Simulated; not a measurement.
Fm, 100 electrons, occupied as [Rn] 5f12 7s2 (the NIST ground configuration). All-electron calculation, scalar-relativistic Kohn-Sham, PBEsol, spin-unpolarised, spherical densities, finite nucleus; Fermi nuclear charge, rms radius 5.89 fm (estimated from 0.836 A^(1/3) + 0.57 fm). Program: a radial shooting solver on a logarithmic mesh with Libxc functionals.

Radial electron density D(r) = 4 pi r^2 rho(r):

| r (bohr) | D(r) (e/bohr) |
|---|---|
| 0.001546 | 56.46 |
| 0.002129 | 77.73 |
| 0.002932 | 102.2 |
| 0.004037 | 126.3 |
| 0.005604 | 144.3 |
| 0.007718 | 148.5 |
| 0.01063 | 139.0 |
| 0.01464 | 129.0 |
| 0.02032 | 142.4 |
| 0.02798 | 180.9 |
| 0.03853 | 201.5 |
| 0.05307 | 174.2 |
| 0.07308 | 163.4 |
| 0.1014 | 196.4 |
| 0.1397 | 162.4 |
| 0.1924 | 127.6 |
| 0.2649 | 146.7 |
| 0.3678 | 87.55 |
| 0.5065 | 52.27 |
| 0.6975 | 47.14 |
| 0.9606 | 27.93 |
| 1.323 | 15.34 |
| 1.836 | 6.514 |
| 2.529 | 2.067 |
| 3.483 | 0.8469 |
| 4.796 | 0.3679 |
| 6.658 | 0.07946 |
| 9.169 | 0.007111 |
| 12.63 | 0.0001904 |

D(r) has 5 maxima, at r = 0.00718, 0.0373, 0.106, 0.255, 0.558 bohr, and minima at 0.0151, 0.0659, 0.183, 0.540 bohr, inside which lie 1.82, 10.68, 30.16, 64.36 electrons.

Cost: the calculation behind this took 5.6 s of wall time on one thread (processor not recorded).
